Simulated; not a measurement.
Reactions of CH6BClSi2 (`Cl[SiH]1CB[SiH2]1`).

Program: an electronic-structure code. Geometries: PBE0-D4/def2-TZVP. ΔE: electronic, gas phase. CBS: MP2 limit from def2 TZ/QZ plus the TZ coupled-cluster correction, frozen cores. This one scheme is used for every species, atoms too. Functionals use def2-TZVPP. No spin–orbit coupling; open shells (•) take unrestricted orbitals. Spin–orbit coupling would lower the free atoms: a little for B, C, Cl, Si. Each species was taken in one conformer, which may not be the lowest.

```json
{"reaction": "`Cl[SiH]1CB[SiH2]1` → B• + C• + Cl• + 6 H• + 2 Si•", "CCSD(T)/CBS(def2) (eV)": "38.48"}
{"reaction": "`Cl[SiH]1CB[SiH2]1` + H₂ → `B1C[SiH2][SiH2]1` + HCl", "CCSD(T)/CBS(def2) (eV)": "0.74"}
{"reaction": "`Cl[SiH]1CB[SiH2]1` + `OBCF` → `B1C[SiH2][SiH2]1` + `OBC(F)Cl`", "CCSD(T)/CBS(def2) (eV)": "1.42"}
{"reaction": "`Cl[SiH]1CB[SiH2]1` → `ClB[SiH]1C[SiH2]1`", "CCSD(T)/CBS(def2) (eV)": "?"}
```

(1) Fill in the missing values. (Estimate.)

Largest T1 diagnostic: 0.015, for `ClB[SiH]1C[SiH2]1`.

Answers

(1) Computed: `Cl[SiH]1CB[SiH2]1` → `ClB[SiH]1C[SiH2]1`: +0.77 eV.

Wall-clock times of runs on species here (2 to 11 atoms): PBE0-D4/def2-TZVPP single point (7 runs), 0.05 to 5.5 s each; CCSD(T)/def2-TZVPP single point (7 runs), 0.1 s to 9.7 min each. They ran on 2 to 4 threads of Arm Neoverse V1 or Arm Neoverse V2 (where recorded). Some hosts were shared, and the program was a development build.
